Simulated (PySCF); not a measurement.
**Ac(CH3)3 at several levels of theory**

Computed with PySCF 2.14.0 (density fitting, no spin-orbit coupling) at the geometry relaxed with PBE:

```xyz
13
Ac(CH3)3 (singlet)
Ac    0.0000    0.0000   -1.2057
C     2.2257    0.0062    0.0394
H     3.1010    0.3070   -0.5847
H     2.1990    0.7063    0.9067
H     2.4560   -1.0047    0.4510
C    -1.1182    1.9244    0.0394
H    -1.8163    2.5320   -0.5847
H    -1.7111    1.5512    0.9067
H    -0.3579    2.6293    0.4510
C    -1.1075   -1.9306    0.0394
H    -1.2846   -2.8390   -0.5847
H    -0.4878   -2.2575    0.9067
H    -2.0980   -1.6246    0.4510
```

| level | basis | state | HOMO (eV) | gap (eV) | charge on Ac1 (e) | population of f-type functions on Ac1 (core shells left out) | dipole about the centre of mass (D) | largest force component (eV/Å) |
| --- | --- | --- | --- | --- | --- | --- | --- | --- |
| PBE | Ac Stuttgart RSC 1997 with ECP60, C def2-SVP, H def2-SVP | singlet | -4.77 | 2.80 | 0.65 | 0.29 | 4.95 | 0.01 |
| PBE0 | the same | singlet | -5.89 | 4.40 | 0.88 | 0.27 | 5.75 | 0.23 |
| BP86 | the same | singlet | -4.86 | 2.85 | 0.66 | 0.28 | 4.94 | 0.06 |
| TPSSh | the same | singlet | -5.27 | 3.60 | 0.86 | 0.27 | 5.66 | 0.22 |
| PBE | Ac Stuttgart RSC 1997 with ECP60, C def2-TZVP, H def2-TZVP | singlet | -4.86 | 2.82 | 1.05 | 0.22 | 5.24 | 0.30 |

Charges are Mulliken's, which hang on the basis. The relaxation used the grid (50, 194), these runs (75, 302) or, all-electron (x2c bases, spin-free X2C Hamiltonian), (99, 590).

**Question.** What does M06-L with Ac Stuttgart RSC 1997 with ECP60, C def2-SVP, H def2-SVP give here?

**Answer.** state singlet, HOMO (eV) -4.80, gap (eV) 3.62, charge on Ac1 (e) 1.09, population of f-type functions on Ac1 (core shells left out) 0.24, dipole about the centre of mass (D) 6.10, largest force component (eV/Å) 0.43. Time: 22 s on 4 threads of Arm Neoverse V1, on a shared host, from an already converged density.

No frequency check is given that shows the relaxed geometry to be a minimum, and it was reached by following one of several unstable modes of a saddle point.
